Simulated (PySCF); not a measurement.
# Spinor energies of Ac⁶²⁺ (actinium, charge +62)

Start: [Ar] 3d9; 3d3/2 filled at m_j = -3/2, -1/2, +1/2, +3/2; 3d5/2 filled at m_j = -3/2, -1/2, +1/2, +3/2, +5/2. Calculated with PySCF 2.14 in an uncontracted even-tempered set (15 s from 20 bohr⁻², ratio 2.8; 13 p from 26 bohr⁻², ratio 2.8; 8 d from 26 bohr⁻², ratio 2.8; 3 f from 93 bohr⁻², ratio 3): generalised Hartree-Fock with the X2C-1e Hamiltonian and a Gaussian nucleus; one run each with spin-orbit coupling (SO) switched off, then screened by Boettger's factors.

```
spinor shell  electrons  ε, spin-free (eV)  ε, screened SO (eV)  weight of nominal j (screened SO)  rms radius, screened SO (bohr)
       1s1/2          2          -111424.9            -111362.8                              1.000                          0.0161
       2s1/2          2           -23908.8             -23889.3                              1.000                          0.0648
       2p1/2          2           -20756.2             -23157.9                              1.000                          0.0544
       3s1/2          2            -8704.2              -8698.6                              1.000                           0.162
       3p1/2          2            -7793.6              -8383.6                              1.000                           0.154
       3p3/2          4            -7793.6              -7572.5                              1.000                           0.171
       3d3/2          4            -7005.7              -7105.8                              0.999                           0.147
       3d5/2          5            -7005.7              -6936.4                              0.999                           0.151
```

Where does 2p3/2 lie, and what is the 2p spin-orbit splitting (screened SO)?

At -19879.4 eV, 3278.5 eV above 2p1/2.

```tsv
quantity	spin-free	screened SO
E (hartree)	-22229.97339	-22296.25440
M_J	5/2	5/2
⟨J²⟩	8.750	8.750
⟨L²⟩	6.000	6.143
⟨S²⟩	0.750	0.893
```

Each row is a mean over spinors that exchange with the open shell spreads, by up to 33.372 eV (3p3/2).

Breit and QED terms are absent; they matter most for the inner s and p1/2 levels.

Densities and radii are taken from the X2C orbitals without a picture-change correction, which distorts them close to the nucleus.

Without spin-orbit coupling the j labels of p, d and f shells carry no meaning; the spin-free column gives the mean over the occupied spinors of each nl shell.

Time and hardware: of two timed runs behind this, the shorter needed 5.4 s of wall time and the longer 6.3 s, on one thread of Arm Neoverse N1. The hosts were shared, so the times are rough. Work shared with other runs, such as the integrals, isn't counted.
